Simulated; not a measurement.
Problem. Coulomb parameter of the 3d shell of the chromium ion Cr+ in the model configuration [Ar] 3d4 4s1, as a second difference U = [E(n + 0.5) + E(n - 0.5) - 2 E(n)] / (0.5)^2 with all orbitals relaxed. "Bare": the charge of the atom changes with n. "Screened": the 4s shell takes up the change at fixed total charge, which measures U(3d,3d) + U(4s,4s) - 2 U(3d,4s). All-electron calculation, Dirac Kohn-Sham, BLYP, spin-unpolarised, spherical densities, point nucleus; open shells are shared between the two j in proportion to 2j + 1. Program: a radial shooting solver on a logarithmic mesh with Libxc functionals. Estimate both.

Solution. U(bare) = 12.959 eV, U(screened by 4s) = 2.991 eV.

Cost: 5 timed runs behind this took 0.1 to 0.11 s of wall time each (median 0.1 s), on one thread (processor not recorded).
